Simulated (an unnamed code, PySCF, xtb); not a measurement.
Reaction R1 → P1 + P2, each structure at its B3LYP-D3(BJ)/def2-SVP stationary point, reached from a drawn start (curvature not checked).
P1, SiH4 (SMILES [SiH4]) (charge 0, multiplicity 1):
```json
[
 {"atom": "Si", "x (Å)": "0.0000", "y (Å)": "0.0000", "z (Å)": "0.0000"},
 {"atom": "H", "x (Å)": "-0.8339", "y (Å)": "-1.2043", "z (Å)": "-0.2748"},
 {"atom": "H", "x (Å)": "1.3703", "y (Å)": "-0.2091", "z (Å)": "-0.5475"},
 {"atom": "H", "x (Å)": "0.0815", "y (Å)": "0.2226", "z (Å)": "1.4714"},
 {"atom": "H", "x (Å)": "-0.6179", "y (Å)": "1.1908", "z (Å)": "-0.6491"}
]
```
P2, H6Si3 (SMILES [SiH3][Si][SiH3]) (charge 0, multiplicity 1):
```xyz
9

Si    -0.4088     1.5111    -0.7440
Si    -1.0734    -0.7665    -1.1030
Si     0.4131    -1.5724     0.5993
H      1.0475     1.7477    -0.4988
H     -1.1586     1.8936     0.5004
H     -0.8584     2.4225    -1.8391
H     -0.3277    -1.2653     1.8699
H      1.7559    -0.9183     0.6760
H      0.6103    -3.0522     0.5394
```
R1, H10Si4 (SMILES [SiH3][SiH]([SiH3])[SiH3]) (charge 0, multiplicity 1):
```xyz
14

Si    -0.154    -1.054     1.945
Si     0.369    -0.507    -0.281
Si    -1.620    -0.212    -1.499
Si     1.611     1.489    -0.322
H     -0.956     0.056     2.541
H      1.088    -1.234     2.753
H     -0.958    -2.311     2.007
H      1.173    -1.611    -0.893
H     -2.410     0.891    -0.876
H     -1.324     0.153    -2.917
H     -2.442    -1.458    -1.482
H      1.948     1.876    -1.724
H      0.796     2.579     0.293
H      2.877     1.342     0.457
```

```
level                                                     reaction energy (kcal/mol)  minus MP2/CBS(cc-pV(T+d)Z, cc-pV(Q+d)Z) + ΔCCSD(T)/cc-pV(T+d)Z
--------------------------------------------------------  --------------------------  --------------------------------------------------------------
GFN2-xTB                                                                       25.38                                                          -31.61
HF/cc-pV(T+d)Z                                                                 50.99                                                           -6.01
SVWN5/def2-TZVPP                                                               63.52                                                            6.53
PBE-D3(BJ)/def2-TZVPP                                                          58.64                                                            1.65
PBE-D4/def2-TZVPP                                                              58.78                                                            1.78
r2SCAN-D3(BJ)/def2-TZVPP                                                       61.57                                                            4.58
r2SCAN-D4/def2-TZVPP                                                           61.42                                                            4.42
B3LYP/def2-TZVPP                                                               51.86                                                           -5.13
B3LYP-D3(BJ)/def2-TZVPP                                                        55.97                                                           -1.03
B3LYP-D4/def2-TZVPP                                                            55.61                                                           -1.39
PBE0/def2-TZVPP                                                                59.00                                                            2.00
PBE0-D3(BJ)/def2-TZVPP                                                         61.30                                                            4.31
wB97M-V/def2-TZVPP                                                             54.97                                                           -2.02
MP2/cc-pV(D+d)Z                                                                57.14                                                            0.14
MP2/CBS(cc-pV(T+d)Z, cc-pV(Q+d)Z)                                              60.67                                                            3.67
SCS-MP2/cc-pV(D+d)Z                                                            54.13                                                           -2.87
SCS-MP2/cc-pV(T+d)Z                                                            56.05                                                           -0.94
SCS-MP2/cc-pV(Q+d)Z                                                            57.05                                                            0.06
CCSD/cc-pV(T+d)Z                                                               54.54                                                           -2.45
MP2/CBS(cc-pV(T+d)Z, cc-pV(Q+d)Z) + ΔCCSD(T)/cc-pV(T+d)Z                       57.00                                                            0.00
```

 The comparison column counts from a level with limits of its own.

P less R. No zero-point or thermal terms.

Frozen-core correlation throughout. CBS(a, b) extrapolates the correlation energy as X⁻³ and adds the Hartree–Fock energy of set b.

Codes used: unnamed code (Gaussian orbitals); PySCF for the D3/D4 terms; xtb for the GFN methods. All values are computed, each at the level named.

The unnamed code is a program for electronic structure.
